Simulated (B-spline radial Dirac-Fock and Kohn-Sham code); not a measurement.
**Fm⁴²⁺: scattering cross sections and density moments**

System: Fm⁴²⁺, configuration [Kr] 4d10 4f12.

Calculated with a radial finite-basis atomic code, using Dirac-Fock orbitals of the configuration average with a finite nucleus.

- Sum of ⟨r⟩: 11.47 bohr
- Sum of ⟨r²⟩: 3.297 bohr²
- Sum of ⟨1/r⟩: 860.39 per bohr
- Langevin diamagnetic susceptibility: -2.61 × 10⁻⁶ cm³/mol
- Lamb shielding (α²/3)Σ⟨1/r⟩: 15270 ppm

Coherent scattering is the Thomson cross section weighted by f₀², without anomalous dispersion; incoherent scattering is Klein-Nishina weighted by S. The Lamb formula is the non-relativistic shielding expression. Electron correlation is left out. A dash stands where the photon energy is too low for the impulse approximation behind that column.

```
hν (keV)  coherent (b)  incoherent (b)  incoherent per electron (b)
       1          2232               –                            –
       2          2214               –                            –
 17.4793          1190           6.605                        0.114
      30         645.8           11.52                        0.199
     100         112.4           20.33                        0.351
     200         34.76           20.12                        0.347
     500         6.636           15.88                        0.274
    1000         1.783           11.97                        0.206
```

Incoherent scattering overtakes coherent scattering between 200 and 500 keV.
